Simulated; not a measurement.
CHClGeO, SMILES `O=[CH][Ge][Cl]` (charge 0, multiplicity 3).

Z-matrix (Å, degrees):
```
C
O 1 1.1931
H 1 1.1071 2 126.26
Ge 1 2.0739 3 105.92 2 180.00
Cl 4 2.2165 1 98.72 3 0.01
```
Charge 0, spin multiplicity 3.

Problem. Give the CASSCF energy and the corrected energy for frozen-core SC-NEVPT2@CASSCF(2e,2o)/cc-pVTZ // B3LYP-D3(BJ)/def2-TZVP.

Solution. 
A triplet with two electrons in two orbitals is a single configuration, so CASSCF here is the same as ROHF.
CASSCF energy: -2648.2401 Ha
corrected energy: -2648.9681 Ha
